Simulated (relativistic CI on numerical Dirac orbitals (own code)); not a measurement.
# Crystal-field levels of Cm6+, 5f4

Calculated by Dirac-Coulomb-Breit CI, KLI orbitals optimised for each configuration, model QED (radiative potential, 1s self-energy scaled to tabulated hydrogen-like ionisation energies), valence Slater integrals scaled by 0.8, one configuration in a parametric crystal field (own radial code).

Field parameters in Wybourne normalisation; cubic f-shell fields have B⁴₄ = √(5/14) B⁴₀ and B⁶₄ = −√(7/2) B⁶₀. The field is a parameter set, without covalency.

S and J are read from ⟨S²⟩ = S(S + 1) and ⟨J²⟩ = J(J + 1) of each level; they are not fictitious spins.

Oh, B40 = -10760, B60 = 1990 cm⁻¹, the lowest 10 levels:

```
E (cm⁻¹)  Degeneracy  Irrep     S     J
     0.0           1     A1  1.78  3.99
    1044           3     T1  1.78  4.02
    1923           2      E  1.77  4.01
    2584           3     T2  1.80  4.02
    8193           3     T2  1.89  4.89
    8609           3     T1  1.89  4.93
    9172           2      E  1.90  5.00
    9248           3     T1  1.90  5.00
   12697           3     T2  1.61  3.94
   13702           1     A2  1.86  5.92
```

D3h, B20 = 2790, B40 = -4730, B60 = -4650, B66 = 1430 cm⁻¹, the lowest 16 levels:

```csv
E (cm⁻¹),Degeneracy,S,J
0.0,2,1.78,4.00
147,1,1.77,4.00
175,2,1.80,4.01
531,2,1.79,4.02
1012,1,1.80,4.03
1425,1,1.78,4.02
7059,1,1.90,4.98
7307,2,1.90,4.99
7563,2,1.90,4.96
7810,2,1.90,5.02
7844,2,1.91,5.01
7967,1,1.90,5.01
7994,1,1.90,4.98
12437,2,1.64,4.33
12564,1,1.81,5.66
12652,2,1.48,2.73
```

Oh, B40 = -5350, B60 = 3260 cm⁻¹, the lowest 16 levels:

| E (cm⁻¹) | Degeneracy | Irrep | S | J |
| --- | --- | --- | --- | --- |
| 0.0 | 1 | A1 | 1.80 | 4.01 |
| 978 | 3 | T1 | 1.79 | 4.05 |
| 1630 | 3 | T2 | 1.80 | 4.05 |
| 2090 | 2 | E | 1.76 | 4.03 |
| 8146 | 3 | T2 | 1.89 | 4.96 |
| 8659 | 2 | E | 1.90 | 5.02 |
| 8776 | 3 | T1 | 1.90 | 5.03 |
| 8891 | 3 | T1 | 1.89 | 4.96 |
| 13223 | 3 | T2 | 1.56 | 3.60 |
| 13650 | 1 | A2 | 1.85 | 5.96 |
| 13978 | 3 | T2 | 1.84 | 5.98 |
| 14021 | 3 | T1 | 1.83 | 5.89 |
| 14171 | 1 | A1 | 1.82 | 5.98 |
| 14171 | 2 | E | 1.66 | 4.59 |
| 14865 | 2 | E | 1.62 | 4.48 |
| 14916 | 3 | T2 | 1.72 | 5.32 |

D4h, B20 = -4710, B40 = -3790, B44 = -6830, B60 = -370, B64 = 4390 cm⁻¹, the lowest 10 levels:

```tsv
E (cm⁻¹)	Degeneracy	Irrep	S	J
0.0	1	A2	1.78	4.01
2.9	1	A1	1.77	4.00
223	1	B1	1.79	4.01
437	2	E	1.78	4.02
1068	1	A1	1.78	4.03
1918	2	E	1.80	4.02
2440	1	B2	1.80	4.02
7275	2	E	1.89	4.96
7679	1	A2	1.90	5.01
7879	1	A1	1.88	4.87
```

Oh, B40 = 13040, B60 = 4920 cm⁻¹, the lowest 16 levels:

| E (cm⁻¹) | Degeneracy | Irrep | S | J |
| --- | --- | --- | --- | --- |
| 0.0 | 3 | T2 | 1.76 | 4.04 |
| 1399 | 1 | A1 | 1.82 | 4.11 |
| 1827 | 3 | T1 | 1.80 | 4.15 |
| 2660 | 2 | E | 1.76 | 4.07 |
| 7223 | 2 | E | 1.78 | 4.52 |
| 8566 | 3 | T2 | 1.91 | 5.02 |
| 8709 | 3 | T1 | 1.88 | 4.96 |
| 9419 | 3 | T1 | 1.89 | 5.03 |
| 12523 | 2 | E | 1.64 | 4.47 |
| 13562 | 3 | T2 | 1.75 | 5.35 |
| 13654 | 3 | T1 | 1.83 | 5.52 |
| 13834 | 3 | T2 | 1.71 | 5.02 |
| 14341 | 1 | A2 | 1.82 | 5.92 |
| 14626 | 1 | A1 | 1.82 | 5.96 |
| 14796 | 2 | E | 1.63 | 5.56 |
| 15532 | 3 | T2 | 1.60 | 5.10 |

The next free-ion level lies 7169 cm⁻¹ above the lowest; the field splits the ground level into components whose J stays near 4 as long as their spread is small against that gap.

Levels of this model without a field, named by their leading LS term (the scale mimics covalency, so terms lie below those of the real free ion): 5I_4 0, 5I_5 7169, 5F_2 12551, 5I_6 12746, 5F_1 16482, 5I_7 16639, 3G_4 16830, 5F_3 19400 cm⁻¹.
